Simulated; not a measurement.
Species: Cu+. Configuration: [Ar] 3d10. Calculated with a radial shooting solver on a logarithmic mesh with Libxc functionals: non-relativistic Kohn-Sham, PBE, spin-polarised, spherical densities, point nucleus.

Normalised radial functions P(r) = r R(r), r in bohr:

```
   r/bohr * 4s (the largest magnitude, 0.663, reaches the edge; | marks zero)
 0.004483                             |*
 0.006688                             | *
  0.01006                             |  *
  0.01512                             |  *
  0.02274                             |   *
   0.0342                             |   *
  0.05102                             | *
  0.07673                            *|
   0.1154                        *    |
   0.1735                      *      |
   0.2609                           * |
   0.3893                             |       *
   0.5854                             |          *
   0.8803                             |*
    1.324            *                |
    1.991  *                          |
    2.994      *                      |
    4.466                  *          |
    6.716                           * |
```

4s (empty): eigenvalue -11.588 eV, 3 radial nodes at r = 0.0690, 0.285, 0.900 bohr, <r> = 2.64 bohr, 90 % of the charge inside 4.00 bohr.

Timing: the run behind this took 0.21 s (wall time) on one thread (processor not recorded).
